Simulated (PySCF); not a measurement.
# Simulated absorption spectrum

Species: C₄H₄OS₃.
Geometry (GFN2-xTB, Å), atoms numbered from 1 in this order:
```
atom  x, y, z in Å
C1     1.968    0.877    0.523
O2     1.401   -0.399    0.305
C3     0.102   -0.462   -0.008
C4    -0.537   -1.624   -0.229
S5    -2.223   -1.553   -0.626
C6    -2.380    0.183   -0.562
S7    -3.769    0.983   -0.847
S8    -0.878    0.995   -0.156
H9     1.896    1.500   -0.373
H10    1.479    1.390    1.357
H11    3.013    0.697    0.764
H12   -0.071   -2.588   -0.174
```

Computed with TDDFT B3LYP/def2-SVPD, vertical, gas phase, core orbitals frozen in the response in PySCF 2.14.0, density-fitted response routines.

Computed states:

```
state  E (eV)       f
   S1    2.97  0.0000
   S2    3.47   0.145
   S3    3.83  0.0002
   S4    4.47  0.0032
   S5    4.83   0.022
   S6    5.07  0.0007
   S7    5.12  0.0007
   S8    5.33   0.035
```

Each state is given a Gaussian of 0.3 eV full width at half maximum, with ε(max) = 2.175×10⁸ f / Δν̃ (Δν̃ the width in cm⁻¹). The width is an assumption, not a result. The curve ends short of the highest state used, and states not computed would add to its high-energy end.

Question: Give the broadened spectrum and its maxima.

Answer: 
| E (eV) | ε (L mol⁻¹ cm⁻¹) |
| --- | --- |
| 2.52 | 0 |
| 2.57 | 0 |
| 2.63 | 0 |
| 2.68 | 0 |
| 2.73 | 0 |
| 2.78 | 0 |
| 2.83 | 0 |
| 2.88 | 0 |
| 2.93 | 2 |
| 2.99 | 12 |
| 3.04 | 48 |
| 3.09 | 164 |
| 3.14 | 485 |
| 3.19 | 1229 |
| 3.24 | 2670 |
| 3.29 | 4973 |
| 3.35 | 8561 |
| 3.40 | 11362 |
| 3.45 | 12928 |
| 3.50 | 12610 |
| 3.55 | 10545 |
| 3.60 | 7561 |
| 3.65 | 4651 |
| 3.70 | 2459 |
| 3.76 | 944 |
| 3.81 | 368 |
| 3.86 | 132 |
| 3.91 | 48 |
| 3.96 | 20 |
| 4.01 | 9 |
| 4.06 | 6 |
| 4.12 | 9 |
| 4.17 | 20 |
| 4.22 | 44 |
| 4.27 | 88 |
| 4.32 | 149 |
| 4.37 | 219 |
| 4.42 | 281 |
| 4.48 | 334 |
| 4.53 | 384 |
| 4.58 | 493 |
| 4.63 | 721 |
| 4.68 | 1081 |
| 4.73 | 1507 |

Maxima: 358 nm (3.47 eV), ε about 13000, made up of S2 (100%) (ε in L mol⁻¹ cm⁻¹; maxima over ε = 5, shares over 10%). At its high-energy end, 4.73 eV, the curve is still rising (ε about 1500, from S5).

Question: Does any computed singlet lie in the visible range?

Answer: S1 lies in the visible range (380 to 750 nm), at 417 nm, dark in the vertical dipole picture (f under 0.0005); light of that wavelength is violet, and its complementary colour is yellow-green; a Tamm–Dancoff triplet lies at 552 nm, without intensity as long as spin–orbit coupling is left out.

Question: On this curve, what absorbance would a 10⁻⁴ mol/L sample give at 405 nm over a 1 cm path?

Answer: 405 nm is 3.061 eV, where ε is about 82 L mol⁻¹ cm⁻¹, so A = ε c l ≈ 0.0082 (Beer–Lambert, with the gas-phase spectrum and the assumed width).

Question: Coming from long wavelengths, where does ε first pass 100 L mol⁻¹ cm⁻¹?

Answer: At about 404 nm (3.07 eV), 0.10 eV above S1.

One conformer stands for the species.

The TDDFT B3LYP/def2-SVPD run behind this (12 atoms in its input) took 40 s on one thread of Arm Neoverse V1, with a peak memory of 0.9 GiB. The host was shared, so the time is rough.
